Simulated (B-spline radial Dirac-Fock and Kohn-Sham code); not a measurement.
The L2-M45M45 Auger spectrum of Cm⁺

System: Cm⁺, 1s2 2s2 2p6 3s2 3p6 3d10 4s2 4p6 4d10 4f14 5s2 5p6 5d10 5f7 6s2 6p6 7s2.

The computed values come from a B-spline atomic structure program: multi-electron Dirac-Fock with separately optimised hole states, Breit and Lamb-shift corrections added in first order. The two-hole levels come from diagonalising the Coulomb interaction among the jj configurations; intensities are independent-particle Coulomb rates. Kinetic energies are from the vacuum level. Electron correlation is not included. Open outer shells are spectators and are not coupled to the holes.

```csv
kinetic energy (eV),J,leading jj holes (weight),leading LS term (weight)
15046.1,0,M4M4 (1.00),³P0 (0.55)
15078.1,2,M4M4 (1.00),³F2 (0.64)
15281.6,4,M4M5 (1.00),¹G4 (0.83)
15282.8,1,M4M5 (1.00),³P1 (1.00)
15288.8,2,M4M5 (1.00),³P2 (0.51)
15301.9,3,M4M5 (1.00),³F3 (1.00)
15475.7,0,M5M5 (1.00),¹S0 (0.55)
15503.1,2,M5M5 (1.00),¹D2 (0.49)
15514.5,4,M5M5 (1.00),³F4 (0.83)
```

The intensity is shared as follows: 15281.6 eV 67.5 %, 15078.1 eV 17.7 %, 15301.9 eV 8.3 %, 15046.1 eV 1.8 %, 15503.1 eV 1.6 %, 15288.8 eV 1.3 %, 15282.8 eV 1.0 %, 15514.5 eV 0.7 %, 15475.7 eV 0.2 %.

The strongest line, by its leading LS label ¹G4, lies at 15281.6 eV. The mean weight of the leading component is 1.00 in jj and 0.71 in LS coupling, so jj labels describe these levels better.
